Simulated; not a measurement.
Species: U3+. Configuration: [Rn] 5f3. Calculated with a radial shooting solver on a logarithmic mesh with Libxc functionals: scalar-relativistic Kohn-Sham, BLYP, spin-polarised, spherical densities, point nucleus; open shells are filled with parallel spins first (spin-orbit coupling, left out, can overturn this in heavy ions).

Normalised radial functions P(r) = r R(r), r in bohr:

```
   r/bohr * 6s up (the largest magnitude, 1, reaches the edge; | marks zero)
 0.001772                             |  *
 0.002047                             |  *
 0.002364                             |  *
 0.002752                             |  *
 0.003178                             |  *
   0.0037                             |  *
 0.004273                             |  *
 0.004934                             |   *
 0.005745                             |  *
 0.006634                             |  *
 0.007662                             |  *
  0.00892                             |  *
   0.0103                             | *
   0.0119                             | *
  0.01385                             |*
  0.01599                             *
  0.01847                            *|
   0.0215                          *  |
  0.02483                         *   |
  0.02868                        *    |
  0.03339                        *    |
  0.03856                        *    |
  0.04453                        *    |
  0.05184                          *  |
  0.05987                            *|
   0.0697                             | *
   0.0805                             |   *
  0.09297                             |      *
   0.1082                             |      *
    0.125                             |     *
   0.1444                             |   *
    0.168                            *|
   0.1941                       *     |
   0.2241                    *        |
   0.2609                   *         |
   0.3013                      *      |
    0.348                            *|
   0.4051                             |     *
   0.4679                             |            *
   0.5404                             |              *
   0.6291                             |           *
   0.7265                             |    *
    0.839                        *    |
   0.9768             *               |
    1.128     *                       |
    1.313  *                          |
    1.517   *                         |
    1.752        *                    |
    2.039              *              |
    2.355                   *         |
     2.72                       *     |
    3.166                          *  |
    3.656                            *|
    4.223                             *
    4.916                             *
    5.677                             *
```

6s up: eigenvalue -71.001 eV, 5 radial nodes at r = 0.0154, 0.0632, 0.163, 0.358, 0.779 bohr, <r> = 1.46 bohr, 90 % of the charge inside 2.07 bohr.

Run time: the calculation behind this took 0.47 s of wall time on one thread (processor not recorded).
